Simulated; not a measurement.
Input (X2C-CCSD(T)/cc-pVTZ-DK):

Input:
```yaml
crystal:
  periodic: [false, false, false]
  atoms:
    - {symbol: C, position_ang: [-2.42378440, 0.00527456, 0.16041090]}
    - {symbol: C, position_ang: [-1.07798555, 0.30311103, 0.19688414]}
    - {symbol: C, position_ang: [0.02692804, -0.53967825, 0.33311347]}
    - {symbol: Cl, position_ang: [1.62681265, 0.10845838, -0.28493447]}
    - {symbol: H, position_ang: [-3.16491006, 0.78839470, 0.26682218]}
    - {symbol: H, position_ang: [-2.78352010, -1.01914476, 0.18235962]}
    - {symbol: H, position_ang: [-0.82792627, 1.36565531, 0.17773636]}
    - {symbol: H, position_ang: [-0.03040735, -1.59094188, 0.07451663]}
basis:
  gaussian:
    orbitals: cc-pVTZ-DK
total_charge: -1
magnetization: {spin_polarized: false}
correlation: {method: ccsd_t, electrons: outside_noble_gas}
```

Output:

```
WARN dft: RAYON_NUM_THREADS=4 ignored (pool sized by the plan → 4); use --threads N
Functional definition: HF
integrals: 0.60 GiB planned
1032 factors; integrals over basis functions are off by at most 1.2e-3 eV
mean field: 0.67 GiB planned
mean field evaluation 1: about -15694.7764 eV, gradient 2.6e1 eV
mean field evaluation 2: about -15695.0109 eV, gradient 2.6e1 eV
mean field evaluation 4: about -15697.2234 eV, gradient 4.0e0 eV
mean field evaluation 8: about -15697.3033 eV, gradient 4.0e-1 eV
mean field evaluation 16: about -15697.3053 eV, gradient 3.7e-6 eV
mean field -15697.30530501 eV, -576.8653299433 hartree, gradient 3.7e-6 eV, S^2 0.000000; 0 other end points of the search recorded, 0 dependent functions left out
8 core orbitals not correlated
reference -15697.30530501 eV, -576.8653299433 hartree; 12, 12 occupied and 160, 160 virtual orbitals, 1032 factors
second order -19.07029905 eV of doubles, -0.00000000 eV of singles
coupled cluster: 1.73 GiB planned
cycle   1  -19.44742457 eV  change   -3.8e-1 eV  update   1.0e-1
cycle   2  -19.92339240 eV  change   -4.8e-1 eV  update   3.0e-2
cycle   3  -20.03403269 eV  change   -1.1e-1 eV  update   1.7e-2
cycle   4  -20.02342467 eV  change    1.1e-2 eV  update   5.2e-3
cycle   5  -20.02255355 eV  change    8.7e-4 eV  update   2.7e-3
cycle   6  -20.02289198 eV  change   -3.4e-4 eV  update   8.6e-4
cycle   7  -20.02262169 eV  change    2.7e-4 eV  update   4.4e-4
cycle   8  -20.02262835 eV  change   -6.7e-6 eV  update   1.7e-4
cycle   9  -20.02266550 eV  change   -3.7e-5 eV  update   7.0e-5
cycle  10  -20.02263318 eV  change    3.2e-5 eV  update   2.3e-5
cycle  11  -20.02264614 eV  change   -1.3e-5 eV  update   1.1e-5
perturbative correction -0.96401856 eV, -0.0354270288 hartree
Total energy: -15718.29196971 eV, -577.6365756458 hartree
Relativity: scalar
```
